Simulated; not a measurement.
Someone proposes this structure and relaxes it. [ZnH2]+ (intended: bonds Zn1–H2, Zn1–H3), every atom displaced at random, sigma 0.30 A.

```xyz
3

Zn     0.2745     0.1028     0.0251
H     -0.0414    -1.3818    -0.4457
H     -0.2331     1.2790     0.4206
```
Charge +1, spin multiplicity 2.

Calculation: PBE/def2-TZVP, unrestricted.

After 9 energy evaluations the energy has fallen by 54.7 kJ/mol and the intended bonds are there. The end point (D∞h): minimum.

Final geometry:
Bond lengths (Å): Zn1–H2 1.654, Zn1–H3 1.654; angles (°): H2–Zn1–H3 179.8.

At the end point <S²> = 0.77. The multiplicity was held at 2; other spin states were not compared, and one may lie lower. Bonds are judged by distance (1.2 times the sum of covalent radii, 1.32 for bridging hydrogen, 1.5 where pieces are held stiffly; atoms across a flat four-ring of two O, N, S or halogen bridges, and doubly bridged s-block atoms, are not joined).
